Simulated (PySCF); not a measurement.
Checking a proposed structure

A compound C$_{7}$H$_{11}$FOSi gives the data below (simulated from a calculation) and was assigned the structure `CC#C/C=C(/CCF)[SiH2]O`.

¹³C{¹H} NMR (computed): δ 167.1 (C), 99.4 (C), 98.1 (CH), 82.3 (C), 76.9 (CH2), 19.2 (CH3), 5.9 (CH3).

¹H NMR (400 MHz, computed): δ 5.15 (s, 1H), 5.15 (m, 2H), 5.06 (m, 2H), 2.27 (s, 3H), 2.23 (s, 3H).

Method: coordinates at the GFN2-xTB level, shielding tensors at PBE0/pcSseg-1 (GIAO), in PySCF 2.14 (equivalent nuclei averaged, non-relativistic, gas phase, one computed conformer).

δ = σ(ref) − σ, references computed at the same level: TMS for ¹H, ¹³C.

**Question.** Compare with the shifts computed for the proposed structure, pairing carbons in order of shift.

**Answer.** Atom-mapped SMILES (the numbers label the heavy atoms): `[CH3:1][C:2]#[C:3]/[CH:4]=[C:5](/[CH2:6][CH2:7][F:8])[SiH2:9][OH:10]`. Hydrogens are named by the atom that carries them.

| atom | computed for proposal | given list | difference |
| --- | --- | --- | --- |
| C5 | 163.2 | 167.1 | -3.9 |
| C4 | 129.7 | 99.4 | +30.3 |
| C2 | 103.5 | 98.1 | +5.4 |
| C7 | 92.3 | 82.3 | +10.0 |
| C3 | 84.0 | 76.9 | +7.1 |
| C6 | 42.5 | 19.2 | +23.3 |
| C1 | 5.8 | 5.9 | -0.1 |

The rms difference is 15.4 ppm and the largest +30.3 ppm at C4 (alkene CH). The carbon types in order of shift don't match either: C, CH, C, CH2, C, CH2, CH3 for the proposal against C, C, CH, C, CH2, CH3, CH3 in the data. The proposal doesn't fit.

**Question.** Which isomer fits?

**Answer.** `CC#C/C=C(\C)O[SiH2]CF`.

- Carbon types of the structure: 3 × C, 1 × CH, 1 × CH2, 2 × CH3, leaving 2 H on heteroatoms.
- δC 167.1: alkene carbon bearing oxygen; an sp2 carbon further deshielded by the attached heteroatom.
- δC 99.4, 82.3: alkyne carbon; sp carbons lie upfield of alkene carbons because the cylindrical π system leaves one tensor component strongly shielded.
- δC 98.1: β carbon of an enol-ether or enamine type C=C; the O or N lone pair pushes π density onto this β carbon and shields it.
- δC 76.9: sp3 CH2 bonded to F and Si; pulled downfield by the heteroatom.

Other isomers checked: C=C(C)[C@@H]1C(=C)[C@@H]1O[SiH2]F (rms 26.9 ppm).

This is the structure that produced the data.

Splittings by ¹⁹F in the carbon and heteronuclear signals aren't shown, as no couplings were computed. Shifts are as computed. Against solution values, carbons near 30 ppm lie about +3 ppm off and those near 130 ppm about +5 ppm. Of 1211 compounds with measured shifts, 218 miss one by over three times the rms of a fit or turn the order of signals round; such compounds aren't used in these exercises. Multiplicities follow the n + 1 count of equivalent neighbours, as no J values were calculated; m marks all less simple cases, F and P coupling included.

Timing: 3 timed runs behind this (PBE0/pcSseg-1 NMR shielding; inputs of 21 atoms) took 52 s to 1.9 min of wall time each, on one thread of various Arm Neoverse processors. The hosts were shared with other jobs, which can slow a run.
